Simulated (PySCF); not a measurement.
These are ωB97X-D3(BJ)/def2-TZVP // PBE0-D3(BJ)/def2-SVP (PySCF 2.14.0) values and carry that method's errors. Gas-phase values, no solvent. Excitations are Tamm–Dancoff values on a coarser integration grid. The basis has no diffuse functions, so Rydberg states are missing or too high.

Reference species (SMILES): `c1c2BC=Cc2ccc1` (neutral, multiplicity 1).

```json
{
  "T1 excitation (TDA)": "2.13 eV",
  "S1 oscillator strength": "0.008",
  "S1–T1 gap (TDA)": "0.94 eV"
}
```

Changed species: `C1=CB(C)c2ccccc21` (E = B(C); the reference has E = [BH]).

### Question
Predict the effect on the T1 excitation (TDA), S1 oscillator strength and S1–T1 gap (TDA).

### Answer
the T1 excitation (TDA) rises by 0.17 eV, to 2.30 eV; the S1 oscillator strength stays essentially unchanged; the S1–T1 gap (TDA) rises by 0.08 eV, to 1.02 eV.
